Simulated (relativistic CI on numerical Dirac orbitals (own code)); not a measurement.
**Level scheme of Cf²⁺**

Calculated at this level of theory: Dirac-Coulomb-Breit CI, KLI orbitals optimised for each configuration, model QED (radiative potential, 1s self-energy scaled to tabulated hydrogen-like ionisation energies), valence Slater integrals scaled by 0.85, P86 correlation estimate, and configurations built on the next ion tied to the tabulated ionisation energy (semi-empirical) (own radial code, finite nucleus).

Configuration list (outside the closed core [Xe] 4f14 5d10 6s2): 5f¹⁰6p⁶, 5f⁹6p⁶6d, 5f⁹6p⁶7s, 5f⁹6p⁶7p, 5f⁹6p⁶7d, 5f⁹6p⁶8s, 5f⁹6p⁶6f, 5f⁸6p⁶7s², 5f¹²6p⁴, 5f¹¹6p⁵. Levels of other configurations are missing.

The lowest level is 5f¹⁰6p⁶ ⁵I8, with 77 % of that term; Hund's rules for 5f¹⁰6p⁶ give ⁵I with J = 8, in agreement.

| No. | Configuration | Term | J | E (eV) | % | Landé g | jj configuration (%) |
| --- | --- | --- | --- | --- | --- | --- | --- |
| 1 | 5f¹⁰6p⁶ | ⁵I | 8 | 0.0000 | 77 | 1.219 | 5f7/2^4 (79) |
| 2 | 5f¹⁰6p⁶ | ⁵I | 7 | 1.0885 | 89 | 1.162 | 5f5/2^5 5f7/2^5 (87) |
| 3 | 5f¹⁰6p⁶ | ³G | 5 | 1.2173 | 41 | 1.201 | 5f7/2^4 (84) |
| 4 | 5f¹⁰6p⁶ | ⁵I | 6 | 1.4447 | 57 | 1.111 | 5f7/2^4 (41) |
| 5 | 5f¹⁰6p⁶ | ³D | 2 | 1.4839 | 30 | 1.264 | 5f7/2^4 (92) |
| 6 | 5f¹⁰6p⁶ | ⁵F | 4 | 1.9640 | 28 | 1.061 | 5f7/2^4 (57) |
| 7 | 5f¹⁰6p⁶ | ⁵I | 5 | 2.0107 | 51 | 1.059 | 5f5/2^5 5f7/2^5 (72) |
| 8 | 5f¹⁰6p⁶ | ⁵F | 4 | 2.0456 | 31 | 1.026 | 5f5/2^5 5f7/2^5 (50) |
| 9 | 5f¹⁰6p⁶ | ³K | 8 | 2.1447 | 42 | 1.096 | 5f5/2^5 5f7/2^5 (67) |
| 10 | 5f¹⁰6p⁶ | ⁵G | 6 | 2.3605 | 62 | 1.245 | 5f5/2^5 5f7/2^5 (42) |
| 11 | 5f¹⁰6p⁶ | ⁵S | 2 | 2.4040 | 51 | 1.580 | 5f5/2^5 5f7/2^5 (67) |
| 12 | 5f¹⁰6p⁶ | ⁵F | 3 | 2.4871 | 66 | 1.241 | 5f5/2^5 5f7/2^5 (87) |
| 13 | 5f¹⁰6p⁶ | ³G | 4 | 2.4877 | 29 | 1.142 | 5f5/2^5 5f7/2^5 (60) |
| 14 | 5f¹⁰6p⁶ | ³D | 1 | 2.5557 | 45 | 0.397 | 5f5/2^5 5f7/2^5 (92) |
| 15 | 5f⁹(6H°)7s | ⁷H° | 8 | 2.7060 | 47 | 1.330 | 5f7/2^3 7s (38) |
| 16 | 5f¹⁰6p⁶ | ⁵F | 5 | 2.7108 | 35 | 1.255 | 5f5/2^5 5f7/2^5 (67) |
| 17 | 5f⁹(6H°)6d | ⁷H° | 7 | 2.9127 | 32 | 1.293 | 5f7/2^3 6d3/2 (45) |
| 18 | 5f¹⁰6p⁶ | ³L | 9 | 2.9129 | 84 | 1.095 | 5f5/2^5 5f7/2^5 (98) |
| 19 | 5f⁹(6H°)6d | ⁷H° | 8 | 2.9535 | 34 | 1.313 | 5f7/2^3 6d3/2 (28) |
| 20 | 5f¹⁰6p⁶ | ³K | 7 | 2.9565 | 58 | 1.026 | 5f5/2^5 5f7/2^5 (69) |
| 21 | 5f¹⁰6p⁶ | ³F | 2 | 3.0151 | 44 | 0.806 | 5f5/2^5 5f7/2^5 (58) |
| 22 | 5f¹⁰6p⁶ | ³F | 4 | 3.0518 | 28 | 1.084 | 5f5/2^5 5f7/2^5 (36) |
| 23 | 5f⁹(6H°)7s | ⁵H° | 7 | 3.1138 | 44 | 1.252 | 5f7/2^3 7s (51) |
| 24 | 5f¹⁰6p⁶ | ⁵G | 3 | 3.1722 | 36 | 1.055 | 5f5/2^5 5f7/2^5 (89) |
| 25 | 5f¹⁰6p⁶ | ³H | 6 | 3.2124 | 56 | 1.159 | 5f5/2^4 5f7/2^6 (53) |
| 26 | 5f⁹(6H°)6d | ⁷F° | 6 | 3.2625 | 27 | 1.352 | 5f7/2^3 6d3/2 (48) |
| 27 | 5f⁹(6H°)6d | ⁷I° | 9 | 3.3186 | 62 | 1.284 | 5f7/2^3 6d5/2 (31) |
| 28 | 5f¹⁰6p⁶ | ⁵G | 5 | 3.4117 | 47 | 1.127 | 5f5/2^4 5f7/2^6 (50) |
| 29 | 5f¹⁰6p⁶ | ³M | 10 | 3.4733 | 93 | 1.093 | 5f5/2^5 5f7/2^5 (91) |
| 30 | 5f¹⁰6p⁶ | ³K | 6 | 3.5121 | 53 | 0.951 | 5f5/2^5 5f7/2^5 (59) |
| 31 | 5f¹⁰6p⁶ | ⁵F | 2 | 3.6332 | 57 | 1.133 | 5f5/2^4 5f7/2^6 (77) |
| 32 | 5f⁹(6H°)6d | ⁷H° | 6 | 3.6457 | 26 | 1.334 | 5f5/2^5 5f7/2^4 6d3/2 (25) |
| 33 | 5f⁹(4F°)7s | ⁵F° | 5 | 3.6841 | 28 | 1.382 | 5f7/2^3 7s (49) |
| 34 | 5f¹⁰6p⁶ | ³D | 3 | 3.6882 | 32 | 1.249 | 5f5/2^5 5f7/2^5 (70) |
| 35 | 5f⁹(6H°)7s | ⁷H° | 6 | 3.7919 | 32 | 1.316 | 5f7/2^3 7s (25) |
| 36 | 5f⁹(6H°)7s | ⁷H° | 7 | 3.8005 | 61 | 1.299 | 5f5/2^5 5f7/2^4 7s (65) |
| 37 | 5f⁹(6H°)6d | ⁷H° | 5 | 3.8182 | 36 | 1.234 | 5f5/2^5 5f7/2^4 6d3/2 (30) |
| 38 | 5f⁹(6F°)6d | ⁷P° | 4 | 3.8397 | 19 | 1.338 | 5f7/2^3 6d3/2 (50) |
| 39 | 5f⁹(6H°)6d | ⁷H° | 8 | 3.8524 | 25 | 1.248 | 5f5/2^5 5f7/2^4 6d5/2 (34) |
| 40 | 5f¹⁰6p⁶ | ³P | 0 | 3.9039 | 82 |  | 5f5/2^4 5f7/2^6 (50) |
| 41 | 5f⁹(6F°)7s | ⁵F° | 4 | 3.9061 | 22 | 1.265 | 5f7/2^3 7s (56) |
| 42 | 5f⁹(6F°)7s | ⁵F° | 5 | 3.9195 | 23 | 1.258 | 5f7/2^3 7s (41) |
| 43 | 5f¹⁰6p⁶ | ³P | 1 | 3.9241 | 68 | 1.070 | 5f5/2^4 5f7/2^6 (70) |
| 44 | 5f¹⁰6p⁶ | ³I | 5 | 3.9252 | 39 | 0.995 | 5f5/2^5 5f7/2^5 (70) |
| 45 | 5f⁹(6H°)6d | ⁷K° | 10 | 3.9281 | 70 | 1.263 | 5f7/2^3 6d5/2 (61) |

Energies count from the lowest computed level; ° marks odd parity. Percentages are summed over parent terms; the parents shown are those of the largest component, closed shells are left out there. Filled j subshells are mostly left out of the jj labels.

The mean weight of the leading LS term, summed over parents, in these 45 levels is 47 %, and that of the leading jj configuration (from the same eigenvectors) 59 %, so jj coupling describes them better and the LS labels are nominal.

Configurations that consist of the next ion and one excited electron were tied to the tabulated ionisation energy; Rydberg ones are usually within 1,000 to 3,000 cm⁻¹ and the lowest ones within about 6,000 (9,000 in d shells), while levels on excited terms of the next ion carry the error of that term, and the other configurations can be misplaced by 10,000 cm⁻¹ or more. Rates follow the energies as ν³ (E1, M1) or ν⁵ (E2), so rates, branching and lifetimes can be off by large factors. The fine structure of a lone outer electron comes out too small, for d and f at times inverted, and misplaced configurations move strength between like terms.

LS names give the leading component of a level, which can be under half, so a name can repeat, a term be missing and a line seem to break the LS rules.

Timing: the calculation behind this took 27 s of wall time on one thread (processor not recorded).
